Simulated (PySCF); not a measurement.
Cl4HSi2, SMILES Cl[Si](Cl)[SiH](Cl)Cl (connectivity only; charge and spin as stated), charge +1, multiplicity 1. Heavy atoms are numbered as in [Cl:1][Si:2]([Cl:3])[SiH:4]([Cl:5])[Cl:6]. Hydrogens are named by the atom that carries them.

Geometry: B3LYP-D3(BJ)/def2-SVP. The multiplicity is an assumed one; no other spin state was optimised. The isomer is the one that the SMILES or the coordinates give; other isomers of the formula were not compared. Other conformers were not sampled.

All values below come from HF/def2-TZVP (PySCF).

Atomic charges (e), one atom of each kind:

```json
[
 {"atom": "Cl1", "IAO": "-0.17", "meta-Löwdin": "-0.13"},
 {"atom": "Si2", "IAO": "1.00", "meta-Löwdin": "0.94"},
 {"atom": "Si4 (SiH)", "IAO": "0.95", "meta-Löwdin": "0.84"},
 {"atom": "Cl5", "IAO": "-0.26", "meta-Löwdin": "-0.23"},
 {"atom": "H on Si4", "IAO": "-0.10", "meta-Löwdin": "-0.07"}
]
```

Computed Mayer and Wiberg (Löwdin basis) orders of the bonds:
```csv
bond,Mayer,Wiberg
Cl1–Si2,1.39,2.09
Si2–Cl3,1.39,2.09
Si2–Si4,0.83,1.02
Si4–Cl5,1.19,1.87
Si4–Cl6,1.24,1.93
```
